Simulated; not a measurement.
Reactions of CH$_{9}$GeN$_{3}$, SMILES `[CH3][Ge]([NH2])([NH2])[NH2]`.

Computed with an electronic-structure code on PBE0-D4/def2-TZVP structures; ΔE is electronic, products minus reactants. CBS: MP2 limit from def2 TZ/QZ plus the TZ coupled-cluster correction, frozen cores. This one scheme is used for every species, atoms too. DFT in def2-TZVPP. Open shells (•) are unrestricted, without spin–orbit coupling. Spin–orbit coupling would lower the free atoms: a little for C; clearly for Ge. For Ge outer-core shells are correlated without core-valence functions, so the limit isn't a true one: a few kJ/mol of doubt a bond, and 10 to 20 or more in all where bonds break to atoms. Scalar relativity is left out up to krypton. One conformer a species, not always the lowest.

```json
{"reaction": "`[CH3][Ge]([NH2])([NH2])[NH2]` → `[CH3][Ge][NH2]` + `NN`", "r2SCAN-D4 (kJ/mol)": "299", "B2PLYP (kJ/mol)": "284", "HF/CBS(def2) (kJ/mol)": "288", "MP2/CBS(def2) (kJ/mol)": "322"}
{"reaction": "`[CH3][Ge]([NH2])([NH2])[NH2]` + `[NH2][Al]([OH])[SH]` → `C[NH][Al]([OH])[SH]` + `[NH2][GeH]([NH2])[NH2]`", "r2SCAN-D4 (kJ/mol)": "81", "B2PLYP (kJ/mol)": "80", "HF/CBS(def2) (kJ/mol)": "73", "MP2/CBS(def2) (kJ/mol)": "90"}
{"reaction": "`[CH3][Ge]([NH2])([NH2])[NH2]` + `O[SiH2]N[SiH2]Cl` → `CO[SiH2]N[SiH2]Cl` + `[NH2][GeH]([NH2])[NH2]`", "r2SCAN-D4 (kJ/mol)": "90", "B2PLYP (kJ/mol)": "90", "HF/CBS(def2) (kJ/mol)": "78", "MP2/CBS(def2) (kJ/mol)": "103"}
{"reaction": "`[CH3][Ge]([NH2])([NH2])[NH2]` → CH₃NH₂ + `[NH2][Ge][NH2]`", "r2SCAN-D4 (kJ/mol)": "134", "B2PLYP (kJ/mol)": "118", "HF/CBS(def2) (kJ/mol)": "115", "MP2/CBS(def2) (kJ/mol)": "149"}
{"reaction": "`[CH3][Ge]([NH2])([NH2])[NH2]` + H₂ → `[CH3][GeH]([NH2])[NH2]` + NH₃", "r2SCAN-D4 (kJ/mol)": "3", "B2PLYP (kJ/mol)": "-2", "HF/CBS(def2) (kJ/mol)": "-13", "MP2/CBS(def2) (kJ/mol)": "9"}
{"reaction": "`[CH3][Ge]([NH2])([NH2])[NH2]` → `[CH2]` (triplet) + `[NH2][GeH]([NH2])[NH2]`", "r2SCAN-D4 (kJ/mol)": "451", "B2PLYP (kJ/mol)": "464", "HF/CBS(def2) (kJ/mol)": "321", "MP2/CBS(def2) (kJ/mol)": "491"}
{"reaction": "`[CH3][Ge]([NH2])([NH2])[NH2]` → C• + Ge• + 9 H• + 3 N•", "r2SCAN-D4 (kJ/mol)": "4818", "B2PLYP (kJ/mol)": "4799", "HF/CBS(def2) (kJ/mol)": "3312", "MP2/CBS(def2) (kJ/mol)": "4904"}
{"reaction": "`[CH3][Ge]([NH2])([NH2])[NH2]` + H–F → `[NH2][Ge]([NH2])([NH2])[F]` + CH₄", "r2SCAN-D4 (kJ/mol)": "-112", "B2PLYP (kJ/mol)": "-112", "HF/CBS(def2) (kJ/mol)": "-131", "MP2/CBS(def2) (kJ/mol)": "-94"}
{"reaction": "`[CH3][Ge]([NH2])([NH2])[NH2]` + H₂ → `[NH2][GeH]([NH2])[NH2]` + CH₄", "r2SCAN-D4 (kJ/mol)": "-30", "B2PLYP (kJ/mol)": "-36", "HF/CBS(def2) (kJ/mol)": "-54", "MP2/CBS(def2) (kJ/mol)": "-22"}
{"reaction": "`[CH3][Ge]([NH2])([NH2])[NH2]` + NH₃ → `[NH2][Ge]([NH2])([NH2])[NH2]` + CH₄", "r2SCAN-D4 (kJ/mol)": "-36", "B2PLYP (kJ/mol)": "-37", "HF/CBS(def2) (kJ/mol)": "-45", "MP2/CBS(def2) (kJ/mol)": "-34"}
```

(1) Give the CCSD(T)/CBS values in the same order. (Estimate.)

Largest T1 diagnostic: 0.014, for `[CH3][Ge][NH2]`.

Answers

(1) The program gave: 301, 85, 95, 136, 3, 476, 4864, -97, -27, -33 kJ/mol.

Wall-clock times of runs on species here (2 to 14 atoms): PBE0-D4/def2-TZVPP single point (18 runs), 0.05 to 11 s each on 2 to 4 threads, plus one NVIDIA H100 GPU for 3 of the runs; r2SCAN-D4/def2-TZVPP single point (18 runs), 0.2 to 8.5 s each on 2 to 4 threads, plus one NVIDIA H100 GPU for 3 of the runs; CCSD(T)/def2-TZVPP single point (18 runs), 0.1 s to 4.1 min each on 2 to 4 threads, plus one NVIDIA H100 GPU for 4 of the runs; PBE0-D4/def2-TZVP relaxation (18 runs), 0.15 s to 2 min each on 2 to 4 threads, plus one NVIDIA H100 GPU for 3 of the runs; PBE0-D4/def2-TZVP vibrational analysis (14 runs), 0.15 s to 10 min each on 2 to 4 threads, plus one NVIDIA H100 GPU for one of the runs. They ran on various AMD EPYC, Arm Neoverse and Intel Xeon processors (where recorded). Some hosts and some GPUs were shared, and the program was a development build.
